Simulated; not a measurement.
Consider the redistribution: `CB1O[SiH]1[GeH3]` + `NBO` → `CB1O[SiH]1N` + `O[BH][GeH3]`.

Program: an electronic-structure code. Geometries: PBE0-D4/def2-TZVP. ΔE: electronic, gas phase. CBS: MP2 limit from def2 TZ/QZ plus the TZ coupled-cluster correction, frozen cores. This one scheme is used for every species. For Ge outer-core shells are correlated without core-valence functions, which leaves a few kJ/mol of doubt a bond. Scalar relativity is left out up to krypton. Each species was taken in one conformer, which may not be the lowest.

| species | SCS-MP2/def2-TZVPP energy (Eh) |
| --- | --- |
| `CB1O[SiH]1[GeH3]` | -2506.76499 |
| `NBO` | -157.04837 |
| `CB1O[SiH]1N` | -485.28854 |
| `O[BH][GeH3]` | -2178.49511 |

Work out ΔE.

ΔE = (-485.28854) + (-2178.49511) − (-2506.76499) − (-157.04837) = 0.02971 Eh = +78.0 kJ/mol. CCSD(T)/CBS gives +79.8 kJ/mol.

Largest T1 diagnostic among the species: 0.014.

Wall times of runs on species here: CCSD(T)/def2-TZVPP single point (4 runs), 18 s to 5.1 min each. They ran on 2 to 4 threads of various Arm Neoverse and Intel Xeon processors (where recorded). Some shared hosts; development build.
